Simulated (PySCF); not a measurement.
H2Zn, triplet, at a GFN2-xTB geometry (such geometries of metal compounds can be far from the true shape) (a higher spin typed on purpose: for a closed-shell molecule this is an excited state). Base run: BLYP/6-31G (PySCF).

PySCF was given this input:
```python
from pyscf import gto, scf, dft

mol = gto.Mole()
mol.atom = '''
    Zn    0.00700298    0.00572522    0.09593080
    H     0.06721488   -1.18648772   -1.38585186
    H    -0.27730424    1.01473107   -1.49207223
'''
mol.basis = '6-31g'
mol.spin = 2
mol.verbose = 5
mol.build()

mf = dft.UKS(mol)
mf.xc = 'blyp'
mf.kernel()
```

Variants of this job, named by their change:

```
change                                                           ΔE vs base (kcal/mol)  <S^2>  SCF cycles  dipole (D)        outcome
---------------------------------------------------------------  ---------------------  -----  ----------  ----------  -------------
base                                                                             0.000  2.009           8        0.43      converged
charge = 1; multiplicity = 4                                                     264.4  3.752           9           -      converged
charge = 0; multiplicity = 7                                                         -      -          50           -  not converged
charge = 0; multiplicity = 5                                                     146.5  6.002          10        2.23      converged
charge = -1; multiplicity = 2                                                   -31.04  0.752          11           -      converged
charge = 0; multiplicity = 1                                                      3.25  0.000          10        3.81      converged
charge = 0; multiplicity = 5; reference = restricted open-shell                  146.9  6.000          12        2.24      converged
charge = 2; multiplicity = 3                                                     612.3  2.001          10           -      converged
charge = 1; multiplicity = 2                                                     179.6  0.795           9           -      converged
reference = restricted open-shell                                                 1.28  2.000           9        0.46      converged
```

Open shells are given as the SCF converged; they aren't shown to be the lowest states, and a large step between rows can be another state.

All states are at the same geometry, so the differences are vertical. Another spin state of an ion may lie lower. Anions depend strongly on diffuse functions, and one that lies above the neutral species isn't bound at this level. A row whose <S^2> is well above S(S+1) is a mixture of spin states.
